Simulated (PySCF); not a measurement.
The vertical singlet excitations below were computed for one of the candidates. Theory: TDDFT PBE0/def2-SVPD, vertical, gas phase, core orbitals frozen in the response (PySCF). Geometries: PBE0-D3(BJ)/def2-SVP, one conformer each.

| state | E (eV) | f | main configurations (H = HOMO, L = LUMO) |
| --- | --- | --- | --- |
| S1 | 4.76 | 0.053 | H→L (99%) |
| S2 | 5.93 | 0.187 | H-1→L (81%), H→L+5 (10%) |
| S3 | 6.00 | 0.016 | H→L+1 (86%), H→L+3 (8%) |
| S4 | 6.44 | 0.0099 | H→L+2 (89%) |
| S5 | 6.57 | 0.012 | H→L+3 (78%) |
| S6 | 6.64 | 0.0079 | H-2→L (96%) |
| S7 | 6.90 | 0.0045 | H→L+4 (91%) |
| S8 | 7.20 | 0.038 | H→L+6 (70%), H-1→L+1 (21%) |
| S9 | 7.28 | 0.011 | H-1→L+1 (75%), H→L+6 (22%) |
| S10 | 7.33 | 0.033 | H→L+7 (60%), H→L+5 (24%) |

Orbital energies (eV): HOMO-3 -9.72, HOMO-2 -8.50, HOMO-1 -7.43, HOMO -6.13, LUMO -0.62, LUMO+1 0.84, LUMO+2 1.35.

Question: Which structure fits?
A. `Cc1cn(C)cn1`
B. `C[C@H]1CC12C=CC=C2`
C. `C=C1CC(C#CC)C1`

Answer: B. Its S1, at 4.76 eV, is the lowest among the candidates; the nearest of the others has S1 at 5.85 eV. S1 is HOMO→LUMO (99%). Löwdin shares by element: HOMO carbon 86% or more; LUMO carbon 66% or more (atoms not listed hold the other 34%). At the same level the other candidates give, for their lowest levels:
- `Cc1cn(C)cn1`: 5.85 eV (f 0.002); 6.20 eV (f 0.122); 6.50 eV (f 0.002); 6.52 eV (f 0.000); 6.81 eV (f 0.033); HOMO -6.32, LUMO 0.57 eV
- `C=C1CC(C#CC)C1`: 6.32 eV (f 0.001); 6.35 eV (f 0.000); 6.37 eV (f 0.015); 6.55 eV (f 0.009); 6.56 eV (f 0.002); HOMO -7.08, LUMO 0.15 eV

Cost: 3 timed runs behind this (TDDFT PBE0/def2-SVPD; inputs of 15 to 18 atoms) took 64 s to 1.7 min of wall time each, on one thread (processor not recorded).
